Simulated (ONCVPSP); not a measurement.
## Pseudopotential generation for Xe (Z = 54): ONCV, BLYP, scalar-relativistic.

- Element: Xe (Z = 54)
- Generator: ONCVPSP 4.0.1
- Type: optimised norm-conserving Vanderbilt (ONCV)
- Functional: BLYP
- Relativity: scalar-relativistic
- Frozen core: [Kr] 4d10
- Valence charge: 8
- Reference configuration: 5s2 5p6
- Partial waves: 5s: rc 1.30 bohr, ncon 5, nbas 8, qcut 5.7 1/bohr, 2 projectors, debl 2.8 Ha; 5p: rc 2.10 bohr, ncon 4, nbas 8, qcut 3.2 1/bohr, 1 projector
- Local potential: polynomial inside 0.85 bohr (lpopt 1, dvloc0 3 Ha)
- Core correction: Teter function fitted to the true core (icmod 2), fcfact 0.65

All-electron outer shells of the reference configuration (BLYP, scalar-relativistic, ld1.x):

```tsv
shell	level (eV)	outermost node (bohr)	outermost maximum (bohr)
4p	-140.98	0.36	0.69
4d	-59.17	0.34	0.75
5s	-19.61	0.85	1.63
5p	-8.05	0.92	1.91
```

Task: Is a potential produced?

Result: No. ONCVPSP 4.0.1 stopped with "optimize: ERROR ps0norm > uunorm, code will stop": the continuity conditions at rc already need more norm inside rc than the all-electron wave has, so norm conservation cannot be met. It happened in the s channel.

The ONCVPSP run behind this lasted 0.38 s of wall time on one thread (processor not recorded).
